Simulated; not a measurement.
Results at the PBE0-D4/def2-TZVP geometry: HOMO–LUMO gap (B3LYP/def2-TZVPP) 5.46 eV; HOMO energy (PBE/def2-TZVPP) -5.70 eV; size of the dipole moment (PBE/def2-TZVPP) 1.10 D.

Each molecule was computed in one conformer, which needn't be the lowest.

**Question.** Which molecule gave them?
A. `CCN([SiH3])P`
B. `[SiH3][NH][AlH][TeH]`
C. `C=NB(F)F`
D. `F[C@@H]1[NH][Ge@@H]1[F]`

**Answer.** B. The others give `F[C@@H]1[NH][Ge@@H]1[F]`: 5.99, -6.03, 2.49; `C=NB(F)F`: 6.10, -6.52, 2.70; `CCN([SiH3])P`: 6.76, -5.83, 1.58.

B3LYP here is the variant with VWN-RPA as its local correlation; programs differ in this.

Wall-clock times of runs on species here: PBE0-D4/def2-TZVP vibrational analysis (2 runs), 74 to 97 s each. They ran on 2 to 4 threads of Arm Neoverse V2. Shared hosts; development build.
